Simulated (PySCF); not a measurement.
Isomers of C4H13ClOSi2, one GFN2-xTB conformer each. Single-point energies are computed at PBE0/pcSseg-1 (PySCF, gas phase, no added dispersion term), electronic only.

Task: Rank them by PBE0/pcSseg-1 energy, lowest first (kcal/mol).
A. `[CH3:1][O:2][CH2:3][Si@H:4]([CH3:5])[SiH2:6][CH2:7][Cl:8]` with C1–O2–C3–Si4 -176°, O2–C3–Si4–C5 146°, C3–Si4–Si6–C7 -175°, Si4–Si6–C7–Cl8 -53°
B. `[CH3:1][CH2:2][O:3][SiH2:4][Si@H:5]([Cl:6])[CH2:7][CH3:8]` with C1–C2–O3–Si4 179°, C2–O3–Si4–Si5 178°, O3–Si4–Si5–Cl6 -176°, Si4–Si5–C7–C8 170°
C. `[CH3:1][CH2:2][C@@H:3]([SiH2:4][Cl:5])[SiH2:6][O:7][CH3:8]` with C1–C2–C3–Si4 62°, C2–C3–Si4–Cl5 52°, C2–C3–Si6–O7 57°, C3–Si6–O7–C8 -179°
D. `[CH3:1][CH2:2][O:3][Si@:4]([CH3:5])([SiH3:6])[CH2:7][Cl:8]` with C1–C2–O3–Si4 168°, C2–O3–Si4–C5 -56°, O3–Si4–C7–Cl8 -66°

Result: B (0.0), C (2.8), D (24.8), A (59.2).

As drawn, the lowest has an Si–O bond, which the highest lacks. GFN2-xTB itself gives, in the same order: 1.7, 0.0, 42.6, 82.2. GFN2-xTB puts CC[C@@H]([SiH2]Cl)[SiH2]OC lowest instead; measured from each level's own lowest isomer, the values differ by up to 23.0 kcal/mol (COC[Si@H](C)[SiH2]CCl: 82.2 against 59.2).

Task: Which frontier levels, dipoles and rotational constants go with these structures?

Result: 
```json
{"SMILES": "CCO[SiH2][Si@H](Cl)CC", "HOMO (eV, PBE0/pcSseg-1)": "-7.86", "LUMO (eV)": "-0.47", "dipole (D)": "2.77", "A, B, C (MHz)": "1903, 537.6, 440.6"}
{"SMILES": "CC[C@@H]([SiH2]Cl)[SiH2]OC", "HOMO (eV, PBE0/pcSseg-1)": "-8.02", "LUMO (eV)": "0.33", "dipole (D)": "2.14", "A, B, C (MHz)": "1689, 639.1, 535.4"}
{"SMILES": "CCO[Si@](C)([SiH3])CCl", "HOMO (eV, PBE0/pcSseg-1)": "-7.58", "LUMO (eV)": "-0.22", "dipole (D)": "0.50", "A, B, C (MHz)": "1057, 885.1, 593.3"}
{"SMILES": "COC[Si@H](C)[SiH2]CCl", "HOMO (eV, PBE0/pcSseg-1)": "-7.63", "LUMO (eV)": "0.14", "dipole (D)": "2.66", "A, B, C (MHz)": "1947, 592.3, 479.7"}
```

Run times: 4 timed runs behind this (PBE0/pcSseg-1 NMR shielding; inputs of 21 atoms) took 67 s to 1.8 min of wall time each, on one thread of various AMD EPYC and Arm Neoverse processors. The hosts were shared, so the times are rough.
